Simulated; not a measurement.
Results of a calculation; reference values are marked as such.
Species: Th20+. Configuration: [Xe] 4f14 5d2. Code: a radial shooting solver on a logarithmic mesh with Libxc functionals. Model: non-relativistic Kohn-Sham, TPSS, spin-polarised, spherical densities, point nucleus; open shells are filled with parallel spins first (spin-orbit coupling, left out, can overturn this in heavy ions); meta-GGA in the generalised Kohn-Sham scheme; relativity is left out, which matters for an element this heavy.

Normalised radial functions P(r) = r R(r), r in bohr:

```
   r/bohr * 5s up, o 5d up (the largest magnitude, 1.43, reaches the edge; | marks zero, & curves that meet)
 0.001417                             o *
 0.001624                             o *
  0.00186                             o *
 0.002114                             o *
 0.002422                             o  *
 0.002775                             o  *
 0.003154                             o  *
 0.003613                             o   *
  0.00414                             o   *
 0.004743                             o   *
  0.00539                             o    *
 0.006176                             o    *
 0.007075                             o    *
 0.008106                             o    *
 0.009213                             o    *
  0.01056                             o    *
  0.01209                             o   *
  0.01385                             o   *
  0.01575                             |o *
  0.01804                             |o*
  0.02067                             *o
  0.02349                            *|o
  0.02691                          *  | o
  0.03083                        *    |  o
  0.03533                       *     |  o
  0.04015                      *      |   o
    0.046                     *       |    o
   0.0527                     *       |      o
  0.06038                       *     |       o
  0.06862                         *   |        o
  0.07862                             *         o
  0.09007                             |   *     o
   0.1024                             |       * o
   0.1173                             |       o  *
   0.1344                             |     o    *
    0.154                             | o       *
    0.175                           o |    *
   0.2005                      o     *|
   0.2297                 o   *       |
   0.2631               &             |
   0.2991             *o              |
   0.3426               * o           |
   0.3925                      *o     |
   0.4497                             |o *
   0.5111                             |         o  *
   0.5856                             |                o    *
   0.6709                             |                      o   *
   0.7625                             |                        o *
   0.8736                             |                      *o
    1.001                             |                *  o
    1.147                             |          *   o
    1.303                             |     *   o
    1.493                             |  * o
    1.711                             |*o
     1.96                             *o
    2.228                             &
    2.552                             &
```

5s up: eigenvalue -605.43 eV, 4 radial nodes at r = 0.0213, 0.0791, 0.196, 0.436 bohr, <r> = 0.743 bohr, 90 % of the charge inside 1.03 bohr. 5d up: eigenvalue -465.77 eV, 2 radial nodes at r = 0.163, 0.439 bohr, <r> = 0.814 bohr, 90 % of the charge inside 1.15 bohr.

Run time: the run behind this needed 0.23 s (wall time) on one thread (processor not recorded).
